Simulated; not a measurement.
Geometry (Å), basis 6-31G*:
```xyz
2

Ga     0.00000     0.00000    -0.05078
H      0.00000     0.00000     1.57413
```

Output of a run of the program:

```
Functional definition: PBE0
integrals: 0.00 GiB planned
343 factors; integrals over basis functions are off by at most 3.5e-4 eV
mean field: 0.11 GiB planned
mean field evaluation 1: about -52376.6041 eV, gradient 8.3e0 eV
mean field evaluation 2: about -52376.6362 eV, gradient 9.7e0 eV
mean field evaluation 4: about -52376.8182 eV, gradient 2.8e-1 eV
mean field evaluation 8: about -52376.8214 eV, gradient 4.5e-3 eV
mean field evaluation 16: about -52376.8232 eV, gradient 6.2e-2 eV
mean field -52376.82137087 eV, -1924.8126830950 hartree, gradient 4.4e-5 eV, S^2 2.005595; 1 other end points of the search recorded, 0 dependent functions left out
reference -52376.82139875 eV, -1924.8126841193 hartree; 17, 15 occupied and 20, 22 virtual orbitals, 343 factors
Total energy: -52376.82139875 eV, -1924.8126841193 hartree
```

Question: Write an input that produces this run.

Answer: This is not unique; one that fits is 
Input:
```yaml
crystal:
  periodic: [false, false, false]
  atoms:
    - {symbol: Ga, position_ang: [-0.00000000, -0.00000000, -0.05077840]}
    - {symbol: H, position_ang: [0.00000000, 0.00000000, 1.57413054]}
basis:
  gaussian:
    orbitals: 6-31G*
hamiltonian:
  xc: {name: PBE0}
magnetization: {spin_polarized: true, initial_magnetization: 2}
```

This is an excited triplet: at this geometry the singlet lies 2.01 eV lower at CCSD(T)/CBS(aug-cc-pVTZ,aug-cc-pVQZ).
